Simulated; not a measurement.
The numbers below are computed, except where a source is named.
Ce0.75+, configuration [Xe] 4f(up 0.5, down 0.5) 5d(up 2, down 0.25) (fractional occupations, a model configuration).

Level of theory: scalar-relativistic Kohn-Sham, SCAN, spin-polarised, spherical densities, finite nucleus; meta-GGA in the generalised Kohn-Sham scheme; Fermi nuclear charge, rms radius 4.8771 fm (a radial shooting solver on a logarithmic mesh with Libxc functionals).

Energy parts (hartree):
| part | energy |
|---|---|
| total | -8861.4445 |
| kinetic | 9391.9647 |
| electron-nucleus | -21458.8316 |
| Hartree | 3415.7507 |
| exchange-correlation | -210.3283 |

Orbitals (lengths in bohr, moments of r in powers of bohr):
orbital  occ.  eigenvalue (hartree)      <r>
1s down     1             -1482.256  0.02457
1s up       1             -1482.256  0.02457
2s up       1             -238.1213   0.1052
2s down     1             -238.1200   0.1052
2p up       3             -213.1235  0.09237
2p down     3             -213.1223  0.09237
3s up       1             -51.63731   0.2781
3s down     1             -51.63680   0.2781
3p up       3             -43.62418   0.2764
3p down     3             -43.62356   0.2764
3d up       5             -32.26794   0.2536
3d down     5             -32.26672   0.2536
4s up       1             -10.61735   0.6373
4s down     1             -10.61466   0.6374
4p up       3              -7.98580   0.6747
4p down     3              -7.98342   0.6748
4d up       5              -4.19267   0.7448
4d down     5              -4.19023   0.7448
5s up       1              -1.60840    1.536
5s down     1              -1.59365    1.526
5p up       3              -0.96465    1.785
5p down     3              -0.93816    1.763
4f up     0.5              -0.24814    1.145
4f down   0.5              -0.23589    1.110
5d up       2              -0.21452    2.917
5d down  0.25              -0.16369    3.021

The highest occupied level is 5d down at -4.454 eV. Spin moment in Bohr magnetons: 1.75. The electron density at the nucleus is 3.975e+05 e/bohr^3 (large components only). The density falls to 0.001 e/bohr^3 at r = 4.50 bohr. The spin density at the nucleus is -2.696 e/bohr^3 (1s -0.013, 2s -0.097, 3s 0.001, 4s 0.326, 5s -2.913). Summed over all electrons, <r^2> = 63.48 bohr^2, which gives a Langevin (diamagnetic) susceptibility term of -50.3 x 10^-6 cm^3/mol.

Time and hardware: the calculation behind this needed 0.23 s on one thread (processor not recorded).
